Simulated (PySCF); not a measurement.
H₂O₂Zn, charge +1, doublet, geometry from GFN2-xTB (such geometries of metal compounds can be far from the true shape) (a state made from the parent by changing its charge; the spin is typed, not shown lowest).

The PySCF input:
```python
from pyscf import gto, scf, dft, solvent

mol = gto.M(
    atom='''
Zn   -0.00137299    0.18499666    0.02912781
O     1.27424195   -0.18853276   -1.07216993
H     1.94383106    0.34734736   -1.53946051
O    -1.26892933   -0.52728904    0.95946346
H    -1.94514229   -0.17067286    1.56727798
''',
    basis='6-31g*',
    charge=1,
    spin=1,
    verbose=4,
)

mf = dft.UKS(mol)
mf.xc = 'pbe'
mf = mf.PCM()
mf.with_solvent.method = 'IEF-PCM'
mf.with_solvent.eps = 46.826
mf.kernel()
mf.analyze()
```

Q: Predict the number of basis functions from PySCF with PBE/6-31G*, IEF-PCM(dimethylsulfoxide).

A: 66

Q: Give the HOMO energy at the level PBE/6-31G*, IEF-PCM(dimethylsulfoxide).

A: -8.00 eV

Q: Predict the total energy from PBE/6-31G*, IEF-PCM(dimethylsulfoxide).

A: -1930.0860 Eh

These values belong to the state on which the SCF converged, which isn't shown to be the lowest.
